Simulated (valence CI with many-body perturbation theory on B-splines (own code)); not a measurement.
Hs XCVI: electric-dipole lines

Method: relativistic CI+MBPT: three valence electrons over a frozen Dirac-Fock core [Ne], radial functions for each j: 11 s, 11 p, 9 d, 7 f, 5 g, 2 h, 1 i, with the one-electron correlation potential Σ1, the two-electron term Σ2, the three-electron term Σ3, Breit, model QED; selected CI, second order for the rest (own B-spline code, finite nucleus).

The last digits are not significant, and no measured levels were compared; by estimate large intervals hold to a few tenths of a per cent, small ones and those within an open d or f shell to about a per cent.

Lines 151 to 200 of 245 in falling wavelength, among levels below 6649.4 eV, chosen from the strongest by gf and those to the six lowest levels. Wavelengths and rates use the calculated energies. Electric multipoles are in the length gauge, E1 and E2 with the static RPA response of the core. Weak lines are less certain than strong ones. Lines between different terms over intervals too small for the method are left out, as are lines whose strength nearly cancels. The highest levels of a list are the least certain.

Levels are named by their leading jj configuration (3d3/2^4 stands for four electrons in 3d with j = 3/2), which in mixed levels can hold well under half, so a name can repeat and another be missing. Letters in brackets count levels of one name in rising energy.

| λ vac (nm) | Upper | Lower | A (s⁻¹) | S (a.u.) with core polarisation | S without |
| --- | --- | --- | --- | --- | --- |
| 0.4393 | (3s 3p3/2 3d3/2) J=3/2 [b] | (3s 3p1/2 3p3/2) J=1/2 | 7.26e+13 | 1.22e-02 | 1.23e-02 |
| 0.4393 | (3p1/2 3p3/2^2) J=3/2 | (3s 3p1/2 3p3/2) J=3/2 [a] | 8.54e+12 | 1.43e-03 | 1.44e-03 |
| 0.4391 | (3p1/2 3p3/2 3d3/2) J=5/2 [b] | (3s 3p1/2 3d3/2) J=5/2 | 4.51e+13 | 1.13e-02 | 1.14e-02 |
| 0.4388 | (3p1/2 3p3/2 3d3/2) J=1/2 [b] | (3p1/2^2 3p3/2) J=3/2 | 6.38e+13 | 5.32e-03 | 5.38e-03 |
| 0.4384 | (3s 3p3/2 3d3/2) J=5/2 [b] | (3s 3p1/2 3p3/2) J=5/2 | 9.20e+13 | 2.30e-02 | 2.32e-02 |
| 0.4383 | (3s 3p1/2 3d3/2) J=1/2 | (3s 3p1/2^2) J=1/2 | 9.71e+13 | 8.07e-03 | 8.16e-03 |
| 0.4379 | (3s 3d3/2 3d5/2) J=5/2 [b] | (3s 3p1/2 3d5/2) J=3/2 | 5.21e+13 | 1.30e-02 | 1.31e-02 |
| 0.4378 | (3p1/2 3d3/2^2) J=1/2 | (3p1/2^2 3d3/2) J=3/2 | 7.41e+13 | 6.14e-03 | 6.21e-03 |
| 0.4378 | (3s 3d3/2 3d5/2) J=5/2 [a] | (3s 3p1/2 3d5/2) J=5/2 [a] | 7.50e+13 | 1.86e-02 | 1.88e-02 |
| 0.4376 | (3s 3d3/2^2) J=1/2 | (3s 3p1/2 3d3/2) J=3/2 [b] | 1.28e+14 | 1.06e-02 | 1.07e-02 |
| 0.4373 | (3s 3d3/2 3d5/2) J=7/2 [c] | (3s 3p1/2 3d5/2) J=5/2 [b] | 1.05e+14 | 3.47e-02 | 3.51e-02 |
| 0.4373 | (3p1/2 3d3/2^2) J=3/2 | (3p1/2^2 3d3/2) J=3/2 | 1.46e+14 | 2.41e-02 | 2.43e-02 |
| 0.4373 | (3s 3d3/2 3d5/2) J=5/2 [b] | (3s 3p1/2 3d5/2) J=5/2 [b] | 7.41e+13 | 1.83e-02 | 1.85e-02 |
| 0.4369 | (3s 3p3/2 3d3/2) J=1/2 [a] | (3s 3p1/2 3p3/2) J=3/2 [a] | 7.34e+13 | 6.04e-03 | 6.11e-03 |
| 0.4365 | (3s 3d3/2 3d5/2) J=9/2 | (3s 3p1/2 3d5/2) J=7/2 | 1.34e+14 | 5.50e-02 | 5.56e-02 |
| 0.4362 | (3s 3p3/2 3d3/2) J=3/2 [a] | (3s 3p1/2 3p3/2) J=3/2 [a] | 1.43e+14 | 2.34e-02 | 2.36e-02 |
| 0.4360 | (3s 3d3/2 3d5/2) J=3/2 [a] | (3s 3p1/2 3d5/2) J=5/2 [a] | 7.41e+13 | 1.21e-02 | 1.23e-02 |
| 0.4360 | (3p1/2 3p3/2 3d5/2) J=3/2 [b] | (3s 3p1/2 3d5/2) J=5/2 [a] | 1.47e+13 | 2.41e-03 | 2.43e-03 |
| 0.4357 | (3s 3d3/2 3d5/2) J=3/2 [b] | (3s 3p1/2 3d5/2) J=3/2 | 9.20e+13 | 1.50e-02 | 1.52e-02 |
| 0.4357 | (3s 3d3/2 3d5/2) J=7/2 [b] | (3s 3p1/2 3d5/2) J=5/2 [a] | 2.25e+13 | 7.33e-03 | 7.42e-03 |
| 0.4351 | (3s 3d3/2 3d5/2) J=3/2 [b] | (3s 3p1/2 3d5/2) J=5/2 [b] | 5.62e+13 | 9.15e-03 | 9.25e-03 |
| 0.4351 | (3s 3p3/2 3d3/2) J=3/2 [b] | (3s 3p1/2 3p3/2) J=3/2 [b] | 1.07e+14 | 1.73e-02 | 1.75e-02 |
| 0.4350 | (3s 3d3/2^2) J=3/2 | (3s 3p1/2 3d3/2) J=3/2 [a] | 9.27e+13 | 1.51e-02 | 1.52e-02 |
| 0.4347 | (3s 3d3/2 3d5/2) J=7/2 [c] | (3s 3p1/2 3d5/2) J=7/2 | 2.32e+13 | 7.52e-03 | 7.60e-03 |
| 0.4346 | (3p1/2 3p3/2 3d3/2) J=3/2 [b] | (3p1/2^2 3p3/2) J=3/2 | 9.32e+13 | 1.51e-02 | 1.53e-02 |
| 0.4346 | (3s 3d3/2 3d5/2) J=5/2 [b] | (3s 3p1/2 3d5/2) J=7/2 | 8.53e+12 | 2.07e-03 | 2.10e-03 |
| 0.4345 | (3p1/2 3p3/2^2) J=1/2 | (3s 3p1/2 3p3/2) J=3/2 [a] | 3.54e+10 | 2.87e-06 | 2.86e-06 |
| 0.4344 | (3s 3p1/2 3d3/2) J=3/2 [b] | (3s 3p1/2^2) J=1/2 | 1.84e+14 | 2.98e-02 | 3.01e-02 |
| 0.4343 | (3s 3p3/2 3d3/2) J=1/2 [b] | (3s 3p1/2 3p3/2) J=1/2 | 1.20e+14 | 9.70e-03 | 9.81e-03 |
| 0.4340 | (3p1/2 3p3/2 3d3/2) J=5/2 [b] | (3s 3p1/2 3d3/2) J=3/2 [a] | 3.48e+12 | 8.41e-04 | 8.49e-04 |
| 0.4340 | (3s^2 3d3/2) J=3/2 | (3s^2 3p1/2) J=1/2 | 1.87e+14 | 3.02e-02 | 3.05e-02 |
| 0.4337 | (3s 3p3/2 3d3/2) J=5/2 [b] | (3s 3p1/2 3p3/2) J=3/2 [a] | 1.58e+13 | 3.82e-03 | 3.87e-03 |
| 0.4337 | (3s 3d3/2^2) J=1/2 | (3s 3p1/2 3d3/2) J=1/2 | 1.18e+14 | 9.49e-03 | 9.59e-03 |
| 0.4337 | (3s 3d3/2 3d5/2) J=1/2 | (3s 3p1/2 3d5/2) J=3/2 | 1.58e+14 | 1.27e-02 | 1.28e-02 |
| 0.4325 | (3s 3p3/2 3d3/2) J=5/2 [c] | (3s 3p1/2 3p3/2) J=3/2 [b] | 1.65e+13 | 3.95e-03 | 4.00e-03 |
| 0.4318 | (3s 3p3/2 3d3/2) J=3/2 [b] | (3s 3p1/2 3p3/2) J=5/2 | 1.14e+10 | 1.81e-06 | 1.81e-06 |
| 0.4312 | (3s 3d3/2^2) J=5/2 | (3p1/2^2 3p3/2) J=3/2 | 6.43e+12 | 1.53e-03 | 1.54e-03 |
| 0.4306 | (3s 3d3/2 3d5/2) J=5/2 [b] | (3s 3p1/2 3d5/2) J=5/2 [a] | 1.36e+13 | 3.21e-03 | 3.25e-03 |
| 0.4305 | (3s 3d3/2^2) J=5/2 | (3s 3p1/2 3d3/2) J=5/2 | 6.30e+13 | 1.49e-02 | 1.51e-02 |
| 0.4301 | (3s 3p3/2 3d3/2) J=1/2 [b] | (3s 3p1/2 3p3/2) J=3/2 [b] | 9.72e+11 | 7.64e-05 | 7.73e-05 |
| 0.4292 | (3s 3p3/2 3d3/2) J=5/2 [c] | (3s 3p1/2 3p3/2) J=5/2 | 3.21e+13 | 7.52e-03 | 7.61e-03 |
| 0.4288 | (3p1/2 3p3/2 3d3/2) J=3/2 [b] | (3s 3p1/2 3d3/2) J=3/2 [a] | 1.58e+13 | 2.47e-03 | 2.49e-03 |
| 0.4272 | (3s 3p3/2 3d3/2) J=3/2 [b] | (3s 3p1/2 3p3/2) J=3/2 [a] | 5.09e+12 | 7.83e-04 | 7.92e-04 |
| 0.4255 | (3s 3d3/2^2) J=5/2 | (3s 3p1/2 3d3/2) J=3/2 [a] | 3.52e+12 | 8.03e-04 | 8.12e-04 |
| 0.4247 | (3s 3p3/2 3d3/2) J=5/2 [c] | (3s 3p1/2 3p3/2) J=3/2 [a] | 1.72e+12 | 3.90e-04 | 3.94e-04 |
| 0.4224 | (3s 3p3/2 3d3/2) J=1/2 [b] | (3s 3p1/2 3p3/2) J=3/2 [a] | 8.70e+10 | 6.47e-06 | 6.54e-06 |
| 0.3815 | (3s 3p3/2 3d5/2) J=5/2 [a] | (3s 3p1/2 3p3/2) J=3/2 [b] | 2.55e+11 | 4.19e-05 | 4.23e-05 |
| 0.3790 | (3s 3p3/2 3d5/2) J=3/2 [a] | (3s 3p1/2 3p3/2) J=3/2 [b] | 5.32e+11 | 5.72e-05 | 5.78e-05 |
| 0.3789 | (3s 3p3/2 3d5/2) J=5/2 [a] | (3s 3p1/2 3p3/2) J=5/2 | 7.24e+11 | 1.17e-04 | 1.18e-04 |
| 0.3776 | (3s 3p3/2 3d5/2) J=7/2 [a] | (3s 3p1/2 3p3/2) J=5/2 | 4.29e+11 | 9.12e-05 | 9.23e-05 |

Time and hardware: the run behind this took 98 s of wall time on one thread of Arm Neoverse V2. The host was shared with other jobs.
